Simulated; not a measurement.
Reactions of C2H7AlO (`[CH3][Al]([CH3])[OH]`).

Computed with an electronic-structure code on PBE0-D4/def2-TZVP structures; ΔE is electronic, products minus reactants. CCSD(T)/CBS adds triple-zeta CCSD(T) − MP2 to the extrapolated MP2 energy (def2 sets, frozen cores). This one scheme is used for every species. Functionals use def2-TZVPP. Elements past krypton have def2 core potentials. For Se, Sn, W outer-core shells are correlated without core-valence functions, which leaves a few kJ/mol of doubt a bond. Scalar relativity is left out up to krypton. Each species was taken in one conformer, which may not be the lowest. Close contacts that the SMILES don't draw, and that count in the energies: Cl···Al 2.55 Å in `[CH3][Al]([CH3])[O]BCl`.

```json
{"reaction": "`[CH3][Al]([CH3])[OH]` + `C[O][Sn][F]` → `[CH3][Al]([OH])[F]` + `C[O][Sn][CH3]`", "ωB97X-V (kJ/mol)": "-37"}
{"reaction": "`[CH3][Al]([CH3])[OH]` + `NCS[SiH3]` → `[CH3][Al]([OH])[SiH3]` + `CSCN`", "ωB97X-V (kJ/mol)": "78"}
{"reaction": "`[CH3][Al]([CH3])[OH]` + `C[O][W](=[S])(=[S])[N](C)C` → `C[O][Al]([CH3])[OH]` + `C[N](C)[W]([CH3])(=[S])=[S]`", "ωB97X-V (kJ/mol)": "-24"}
{"reaction": "`[CH3][Al]([CH3])[OH]` + `[OH][SnH]([OH])[Cl]` → `C[O][SnH]([OH])[Cl]` + `[CH3][AlH][OH]`", "ωB97X-V (kJ/mol)": "97"}
{"reaction": "`[CH3][Al]([CH3])[OH]` + `CCO[SiH2]C` → `C[CH2][Al]([CH3])[OH]` + `CO[SiH2]C`", "ωB97X-V (kJ/mol)": "32"}
{"reaction": "`[CH3][Al]([CH3])[OH]` + `OBCl` → `[CH3][Al]([CH3])[O]BCl` + H₂O", "ωB97X-V (kJ/mol)": "-18"}
{"reaction": "`[CH3][Al]([CH3])[OH]` + `N=C(N)[SeH]` → `[CH3][Al]([OH])[C](=N)N` + `C[SeH]`", "ωB97X-V (kJ/mol)": "16"}
{"reaction": "`[CH3][Al]([CH3])[OH]` + `COC[SiH2]F` → `[CH3][Al]([OH])[SiH2]F` + `CCOC`", "ωB97X-V (kJ/mol)": "15"}
{"reaction": "`[CH3][Al]([CH3])[OH]` + `[OH][AlH][Cl]` → `[CH3][Al]([CH3])[AlH][Cl]` + `OO`", "ωB97X-V (kJ/mol)": "611"}
{"reaction": "`[CH3][Al]([CH3])[OH]` + `CB(F)[SiH2]O` → `[CH3][Al]([OH])[SiH2]O` + `CB(C)F`", "ωB97X-V (kJ/mol)": "-33"}
```

**Question.** Give the CCSD(T)/CBS values in the same order. (Best estimate.)

**Answer.** Computed: -46, 83, -33, 104, 32, -24, 18, 18, 630, -32 kJ/mol.

Largest T1 diagnostic: 0.021, for `C[N](C)[W]([CH3])(=[S])=[S]`.

Wall times of runs on species here (3 to 17 atoms): PBE0-D4/def2-TZVPP single point (31 runs), 0.2 to 8 s each on 2 to 4 threads, plus one NVIDIA H100 GPU for 4 of the runs; PBE0-D4/def2-TZVP vibrational analysis (23 runs), 0.8 s to 5.2 min each on 2 to 4 threads, plus one NVIDIA H100 GPU for 2 of the runs. They ran on various AMD EPYC, Arm Neoverse and Intel Xeon processors (where recorded). Some hosts and some GPUs were shared with other jobs. The program was a development build.
